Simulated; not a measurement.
Problem. All-electron atom: Hs5+ in [Rn] 5f14 6d3. All-electron calculation, scalar-relativistic Kohn-Sham, PBE, spin-polarised, spherical densities, finite nucleus; open shells are filled with parallel spins first (spin-orbit coupling, left out, can overturn this in heavy ions); Fermi nuclear charge, rms radius 5.97 fm (estimated from 0.836 A^(1/3) + 0.57 fm). Program: a radial shooting solver on a logarithmic mesh with Libxc functionals. Some entries of the table are withheld. Estimate them.

orbital,occ.,eigenvalue (Ry),<r^2> (bohr^2),<r> (bohr)
1s down,1,-12802.21,0.0001598,0.01051
1s up,1,-12802.20,0.0001598,0.01051
2s up,1,-2563.266,0.002334,0.04408
2s down,1,-2563.258,0.002334,0.04408
2p up,3,-1976.091,0.002340,0.04359
2p down,3,-1976.083,0.002340,0.04359
3s up,1,-682.6259,0.01511,0.1147
3s down,1,-682.6233,0.01511,0.1147
3p up,3,-525.0365,0.01764,0.1231
3p down,3,-525.0338,0.01764,0.1231
3d up,5,-421.6611,0.01498,0.1133
3d down,5,-421.6557,0.01498,0.1133
4s up,1,-193.5347,0.06771,0.2449
4s down,1,-193.5283,0.06771,0.2449
4p up,3,-142.4507,0.08395,0.2720
4p down,3,-142.4450,0.08395,0.2720
4d up,5,-103.0689,0.09054,0.2808
4d down,5,-103.0620,0.09053,0.2808
4f up,7,-65.38342,0.08286,0.2679
4f down,7,-65.37691,0.08285,0.2679
5s up,1,-51.12621,0.2656,0.4874
5s down,1,-51.11039,0.2657,0.4875
5p up,3,-34.33400,0.3519,0.5600
5p down,3,-34.32055,0.3519,0.5601
5d up,5,-20.27834,0.4594,0.6367
5d down,5,-20.26512,0.4589,0.6364
6s up,1,-11.91973,1.163,1.022
6s down,1,-11.84510,1.151,1.017
6p up,3,-7.64462,1.790,1.267
6p down,3,-7.50338,1.767,1.258
5f up,7,-7.38845,0.7467,0.7982
5f down,7,-7.35445,0.7365,0.7935
6d up,3,-4.24693,3.220,(1)
6d down,0,-4.05949,3.231,(2)

Solution. 
(1) 6d up <r> (bohr): 1.693
(2) 6d down <r> (bohr): 1.694

Time and hardware: the run behind this took 0.4 s of wall time on one thread (processor not recorded).
